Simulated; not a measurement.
Kinetic energies: the exact non-interacting value of the Kohn-Sham orbitals and orbital-free approximations, as 100 (|E| - |E exact|)/|E exact|, negative where the magnitude is too small. Species: Bi [Hg] 6p3; Er22+ [Kr] 4d10. Calculated with a radial shooting solver on a logarithmic mesh with Libxc functionals: non-relativistic Kohn-Sham, PBE, spin-polarised, spherical densities, point nucleus. Every spin shell is full or empty, so the densities are truly spherical. Functionals are evaluated on that one density, not self-consistently.

exact (hartree): Bi 20094.7; Er22+ 12309.8
Thomas-Fermi: Bi -4.55; Er22+ -4.99
von Weizsacker: Bi -65.04; Er22+ -61.71
TF + vW: Bi +30.41; Er22+ +33.30
TF + vW/9: Bi -0.67; Er22+ -0.73
TF + vW/5: Bi +2.44; Er22+ +2.67
LC94: Bi +0.03; Er22+ -0.01
APBEK: Bi +0.05; Er22+ +0.02
revAPBEK: Bi +0.19; Er22+ +0.18
Perdew 92: Bi -0.66; Er22+ -0.72
Thakkar: Bi -0.78; Er22+ -0.74
Pearson: Bi -0.82; Er22+ -0.94
LKT: Bi +15.70; Er22+ +17.42
PG1: Bi +12.23; Er22+ +13.64
DePristo-Kress: Bi -0.19; Er22+ -0.20
Ernzerhof: Bi -0.46; Er22+ -0.47

Of two timed runs behind this, the shorter took 0.16 s of wall time and the longer 0.27 s, on one thread (processor not recorded).
